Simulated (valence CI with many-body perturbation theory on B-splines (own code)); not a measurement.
Fr VI: what the settings do

Computed by valence CI with perturbative core correlation (CI+MBPT): four valence electrons over a frozen Dirac-Fock core [Xe] 4f14 5d10, a basis of 6 s, 6 p, 5 d, 3 f, 1 g functions for each j, with the one-electron correlation potential Σ1, the two-electron term Σ2, the three-electron term Σ3, Breit, model QED; selected CI, second order for the rest, scaled by the run's own slope (own B-spline code, finite nucleus).

With an open or low-lying f shell, different configurations can be misplaced against each other by up to about 5,000 cm⁻¹. No measured levels were compared; by estimate levels hold to about 250 cm⁻¹ or 0.2 % of their energy and the worst to 1 %, as in measured heavy ions of charge 2 to 7; those with d or f electrons hold less well.

The reference run has the lowest level (6s^2 6p1/2^2) J=0 and an ionisation energy of 68.0697 eV. Its largest variational space holds 9999 state functions.

Levels are named by their leading jj configuration (3d3/2^4 stands for four electrons in 3d with j = 3/2), which in mixed levels can hold well under half, so a name can repeat and another be missing. Letters in brackets count levels of one name in rising energy.

Changed runs:
A. factor on the speed of light 1 → 100; QED terms on → off
B. size limit of the variational space 10000 → 6000; Davidson tolerance 2e-05 → 0.001
C. cutoff of virtual states (hartree) 15138 → 240
D. highest l in the core sums 6 → 1 (bad on purpose)

Excitation energies of the reference run in cm⁻¹, and shifts in cm⁻¹:

```
                     Level  Reference        A     B        C        D
    (6s^2 6p1/2 6p3/2) J=1      42953   -42952  -0.1      -32    -2562
    (6s^2 6p1/2 6p3/2) J=2      48892           -0.5      -32    -2584
        (6s^2 6p3/2^2) J=2      97035           -0.5      -65    -5167
        (6s^2 6p3/2^2) J=0     112271   -87437     0      -65    -4782
    (6s 6p1/2^2 6p3/2) J=2     153870   -86400  +0.1      -34    -7180
    (6s 6p1/2^2 6p3/2) J=1     172801   -80309  -0.6      -36    -5500
(6s 6p1/2 6p3/2^2) J=2 [a]     192352   -99861  +0.2      -60    -9670
    (6s^2 6p1/2 6d3/2) J=2     196355           +0.1      -56    -8546
    (5f5/2 6s^2 6p1/2) J=3     197894           -1.2     -5.6    +2341
    (6s 6p1/2 6p3/2^2) J=3     202167  -109676  +0.2      -62    -9280
    (5f7/2 6s^2 6p1/2) J=3     203807           -1.3      -12    +1571
    (5f7/2 6s^2 6p1/2) J=4     205912           -0.9      -13    +1589
    Ionisation energy (eV)    68.0697  -4.7304     0  -0.0139  -1.3301
```

A blank means that the level has no clear partner in that run.

Time and hardware: 5 timed runs behind this needed 38 to 89 s of wall time each (median 85 s), on one thread of Arm Neoverse V1. The hosts were shared, so the times are rough.
